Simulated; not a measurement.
Reactions of CH8OSi3, SMILES `[SiH3][SiH]1C[SiH2]O1`.

Isolated molecules relaxed with PBE0-D4/def2-TZVP; ΔE leaves out vibrations. CCSD(T)/CBS is the MP2 limit (def2-TZVPP, def2-QZVPP) plus CCSD(T) − MP2 in def2-TZVPP, frozen cores. This one scheme is used for every species. Functionals use def2-TZVPP. B3LYP here is the variant with VWN-RPA as its local correlation; programs differ in this. For Ge outer-core shells are correlated without core-valence functions, which leaves a few kJ/mol of doubt a bond. Scalar relativity is left out up to krypton. One conformer a species, not always the lowest.

```tsv
reaction	B3LYP-D4 (kcal/mol)	MP2/CBS(def2) (kcal/mol)	HF/CBS(def2) (kcal/mol)	CCSD(T)/CBS(def2) (kcal/mol)
`[SiH3][SiH]1C[SiH2]O1` + `[OH][GeH]([OH])[SiH3]` → `[OH][GeH]([SiH3])[SiH3]` + `O[SiH]1C[SiH2]O1`	-23.2	-24.6	-24.4	-23.9
`[SiH3][SiH]1C[SiH2]O1` → `[SiH3][SiH]1CO[SiH2]1`	49.6	55.3	54.7	52.1
`[SiH3][SiH]1C[SiH2]O1` + H₂O → `O[SiH]1C[SiH2]O1` + SiH₄	-28.5	-29.6	-34.8	-28.3
`[SiH3][SiH]1C[SiH2]O1` → `O=C[SiH2][SiH2][SiH3]`	68.1	80.1	72.4	73.7
`[SiH3][SiH]1C[SiH2]O1` + `CO[SiH](N)F` → `F[SiH]1C[SiH2]O1` + `CO[SiH](N)[SiH3]`	2.3	2.2	4.0	2.2
`[SiH3][SiH]1C[SiH2]O1` → `O=C[SiH]([SiH3])[SiH3]`	67.9	79.9	72.2	73.8
`[SiH3][SiH]1C[SiH2]O1` + H–F → `F[SiH]1C[SiH2]O1` + SiH₄	-38.6	-39.2	-46.7	-38.3
`[SiH3][SiH]1C[SiH2]O1` + `N[SiH](F)F` → `C1[SiH2]O[SiH2]1` + `N[Si](F)(F)[SiH3]`	1.7	2.4	1.8	2.1
`[SiH3][SiH]1C[SiH2]O1` → `C1O[SiH2][SiH2][SiH2]1`	34.3	40.2	40.0	36.9
`[SiH3][SiH]1C[SiH2]O1` → `OC[SiH]1[SiH2][SiH2]1`	82.0	88.1	92.8	83.6
```

Largest T1 diagnostic: 0.016, for `O=C[SiH]([SiH3])[SiH3]`.

Wall times of runs on species here (2 to 14 atoms): PBE0-D4/def2-TZVPP single point (18 runs), 0.15 to 6.5 s each on 2 to 4 threads, plus one NVIDIA H100 GPU for one of the runs; CCSD(T)/def2-TZVPP single point (18 runs), 0.25 s to 5.5 min each on 2 to 4 threads, plus one NVIDIA H100 GPU for 2 of the runs. They ran on various AMD EPYC, Arm Neoverse and Intel Xeon processors (where recorded). Some hosts and some GPUs were shared with other jobs. The program was a development build.
